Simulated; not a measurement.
Two isomers of C2H6AlFO: A = `C[O][Al]([CH3])[F]`, B = `[CH3][Al]([OH])[CH2]F`.

Calculated with an electronic-structure code (gas phase, PBE0-D4/def2-TZVP geometries, no zero-point term in ΔE). CBS: MP2 limit from def2 TZ/QZ plus the TZ coupled-cluster correction, frozen cores. DFT in def2-TZVPP. B3LYP here is the variant with VWN-RPA as its local correlation; programs differ in this. Each species was taken in one conformer, which may not be the lowest.

Q: Which is lower in electronic energy at CCSD(T)/CBS, and by how much? (An estimate is asked.)

A: the program gave: A, by 211.1 kJ/mol.

Q: Give E(B) − E(A) in kJ/mol with B3LYP-D4, PBE-D4, B3LYP, MP2/def2-TZVPP, r2SCAN-D4, CCSD/def2-TZVPP, PBE0-D4. (Estimate.)

A: Computed: B3LYP-D4 208.0, PBE-D4 194.9, B3LYP 208.0, MP2/def2-TZVPP 218.5, r2SCAN-D4 207.6, CCSD/def2-TZVPP 214.0, PBE0-D4 201.5. None reverses the order clearly.

Largest T1 diagnostic: 0.012.

In def2-TZVPP, CCSD(T) changes the Hartree–Fock value by −10.8 kJ/mol (the triples alone add −2.1 kJ/mol) and MP2 changes it by −4.3 kJ/mol. From PBE to PBE0 (25 % exact exchange), in def2-TZVPP and without D4, E(B) − E(A) moves by +6.6 kJ/mol.

Wall times of runs on species here (11 atoms): PBE-D4/def2-TZVPP single point (2 runs), 1.7 to 2.3 s each; PBE0-D4/def2-TZVP vibrational analysis, 1.7 min. They ran on 4 threads of Arm Neoverse V2 or Intel Xeon Platinum 8259CL. The hosts were shared, so the times are rough. The program was a development build.
